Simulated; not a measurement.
InEt2(OiPr) (C7H17InO). Charge 0, multiplicity 3. Geometry PBE0-D4/def2-SVP, that of the neutral singlet; atoms count from 1.

```xyz
26

In    0.044    0.114    1.295
C    -1.258   -0.946    2.658
C    -2.505   -1.486    1.969
H    -1.504   -0.292    3.509
H    -0.644   -1.766    3.069
H    -3.098   -2.122    2.648
H    -3.166   -0.675    1.625
H    -2.253   -2.084    1.081
C     1.586    1.642    1.209
C     1.101    2.958    0.610
H     2.404    1.214    0.605
H     1.985    1.791    2.226
H     1.916    3.700    0.550
H     0.712    2.829   -0.413
H     0.296    3.418    1.207
O    -0.404   -0.617   -0.546
C     0.308   -0.353   -1.716
C    -0.625   -0.527   -2.905
C     1.527   -1.263   -1.823
H     0.680    0.699   -1.735
H    -1.002   -1.562   -2.934
H    -0.121   -0.309   -3.860
H    -1.492    0.143   -2.805
H     2.211   -1.098   -0.974
H     1.208   -2.318   -1.799
H     2.094   -1.090   -2.752
```

In the def2 sets In takes a core potential; there is no spin–orbit coupling. At PBE0-D4/def2-TZVP a singlet of charge 0 lies 4.32 eV below the triplet at the same geometry.

(1) Estimate the Mulliken populations from the PBE0/def2-TZVP orbitals of the program.

(2) Where does the spin sit?

(3) And the Mayer bond orders between bonded heavy atoms (over 0.3)?

Results:

(1) 
```json
{"atom": "In1", "charge (e)": "0.16", "spin (α − β)": "1.05"}
{"atom": "C2", "charge (e)": "-0.37", "spin (α − β)": "0.10"}
{"atom": "C3", "charge (e)": "-0.36", "spin (α − β)": "-0.01"}
{"atom": "H4", "charge (e)": "0.14", "spin (α − β)": "0.00"}
{"atom": "H5", "charge (e)": "0.15", "spin (α − β)": "0.00"}
{"atom": "H6", "charge (e)": "0.13", "spin (α − β)": "0.02"}
{"atom": "H7", "charge (e)": "0.13", "spin (α − β)": "0.01"}
{"atom": "H8", "charge (e)": "0.14", "spin (α − β)": "0.00"}
{"atom": "C9", "charge (e)": "-0.32", "spin (α − β)": "0.40"}
{"atom": "C10", "charge (e)": "-0.33", "spin (α − β)": "-0.05"}
{"atom": "H11", "charge (e)": "0.16", "spin (α − β)": "0.00"}
{"atom": "H12", "charge (e)": "0.16", "spin (α − β)": "0.00"}
{"atom": "H13", "charge (e)": "0.13", "spin (α − β)": "0.07"}
{"atom": "H14", "charge (e)": "0.13", "spin (α − β)": "0.01"}
{"atom": "H15", "charge (e)": "0.14", "spin (α − β)": "0.02"}
{"atom": "O16", "charge (e)": "-0.38", "spin (α − β)": "0.34"}
{"atom": "C17", "charge (e)": "0.11", "spin (α − β)": "-0.02"}
{"atom": "C18", "charge (e)": "-0.34", "spin (α − β)": "0.01"}
{"atom": "C19", "charge (e)": "-0.36", "spin (α − β)": "0.00"}
{"atom": "H20", "charge (e)": "0.06", "spin (α − β)": "0.06"}
{"atom": "H21", "charge (e)": "0.12", "spin (α − β)": "0.00"}
{"atom": "H22", "charge (e)": "0.11", "spin (α − β)": "0.00"}
{"atom": "H23", "charge (e)": "0.13", "spin (α − β)": "0.00"}
{"atom": "H24", "charge (e)": "0.12", "spin (α − β)": "0.00"}
{"atom": "H25", "charge (e)": "0.12", "spin (α − β)": "0.00"}
{"atom": "H26", "charge (e)": "0.12", "spin (α − β)": "0.00"}
```
Mulliken values and Mayer orders depend strongly on the basis.

(2) Summed by element: In 1.05, C 0.43, H 0.18, O 0.34, of 2 unpaired in all. Largest on single atoms: In1 1.05, C9 0.40, O16 0.34.

(3) In1–C2 0.90 (2.16 Å); In1–C9 0.72 (2.17 Å); In1–O16 0.65 (2.03 Å); C2–C3 1.02 (1.52 Å); C9–C10 1.04 (1.53 Å); O16–C17 1.05 (1.40 Å); C17–C18 0.98 (1.52 Å); C17–C19 0.99 (1.53 Å).
